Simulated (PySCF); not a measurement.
# Lr(92+): ionisation energy

Lr(92+) [Ne] 3s1 (2S) → Lr(93+) [Ne] (1S), as a difference of total energies. All numbers are calculated (PySCF 2.14, scalar relativity by spin-free X2C-1e, in an even-tempered Gaussian basis (16 s from 38 bohr⁻², ratio 2.5; 13 p from 49 bohr⁻², ratio 2.5; 4 d from 180 bohr⁻², ratio 2.7; 4 f from 260 bohr⁻², ratio 2.7)). Correlated levels: outer shells: 1s2 frozen; virtual orbitals above 40 to 60 times the deepest correlated orbital energy dropped. The calculations carry no spin-orbit coupling.

```
                method  ionisation energy (eV)
                   UHF                 16275.1
                   LDA                 16279.5
                   PBE                 16291.0
                  PBE0                 16287.2
                r2SCAN                 16274.7
                  MN15                 16292.9
                 M06-L                 16268.9
    MP2 (outer shells)                 16276.1
SCS-MP2 (outer shells)                 16275.9
```

Breit and QED terms and the two-electron picture change are absent.

For comparison: 16200 ± 400 eV (theoretical estimate listed by NIST; NIST Atomic Spectra Database, ionization energies).
